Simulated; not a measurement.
CH3NSi2, SMILES `[C-]#[N+][Si][SiH3]` (excited triplet) (charge 0, multiplicity 3). This triplet is an excited state, 0.90 eV above the relaxed singlet at the level frozen-core CCSD(T)/cc-pVTZ.

Cartesian coordinates (Å):
```xyz
7

C      3.2141     0.4944    -0.1394
N      2.2075    -0.1167    -0.0857
Si     0.7976    -1.1080    -0.0041
Si    -1.2383     0.0279     0.0512
H     -1.3002     0.9111     1.2439
H     -1.4149     0.8298    -1.1868
H     -2.2658    -1.0384     0.1347
```
Charge 0, spin multiplicity 3.

### Question
Give the natural occupations of the active orbitals, the CASSCF energy and the corrected energy for the program with frozen-core SC-NEVPT2@CASSCF(6e,6o)/cc-pVTZ // PBE0-D3(BJ)/def2-TZVP.

### Answer

The natural occupations is 1.95, 1.95, 1.00, 1.00, 0.05, 0.05. The CASSCF energy is -671.9798 Ha. The corrected energy is -672.4234 Ha.
